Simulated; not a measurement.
Consider the redistribution: `CBN[SiH3]` + `C[O][Zn][Cl]` → `[SiH3][O][Zn][Cl]` + `CBNC`.

Gas-phase electronic energies from the program, PBE0-D4/def2-TZVP geometries. CBS: MP2 limit from def2 TZ/QZ plus the TZ coupled-cluster correction, frozen cores. Functionals use def2-TZVPP. HSE06 is defined as in plane-wave codes. Scalar relativity is left out up to krypton. Each species was taken in one conformer, which may not be the lowest.

```
            species  HSE06-D4 energy (Eh)
        `CBN[SiH3]`            -411.84359
     `C[O][Zn][Cl]`           -2354.30706
`[SiH3][O][Zn][Cl]`           -2605.66396
             `CBNC`            -160.52444
```

**Question.** Work out ΔE.

**Answer.** ΔE = (-2605.66396) + (-160.52444) − (-411.84359) − (-2354.30706) = -0.03775 Eh = -23.7 kcal/mol. CCSD(T)/CBS gives -25.1 kcal/mol.

Largest T1 diagnostic among the species: 0.015.

From PBE to PBE0 (25 % exact exchange), in def2-TZVPP and without D4, ΔE moves by −1.4 kcal/mol. Leaving LDA and LC-ωPBE aside and taking each functional with its dispersion term where it has one, the values, not all of them listed here, spread over 3.8 kcal/mol, from PBE-QIDH to revPBE-D4.

Wall times of runs on species here (7 to 12 atoms): revPBE-D4/def2-TZVPP single point (4 runs), 1.2 to 2.9 s each on 2 to 4 threads; CCSD(T)/def2-TZVPP single point (2 runs), 2.3 to 7.4 min each on 2 threads. They ran on various AMD EPYC and Arm Neoverse processors (where recorded). Some hosts were shared, and the program was a development build.
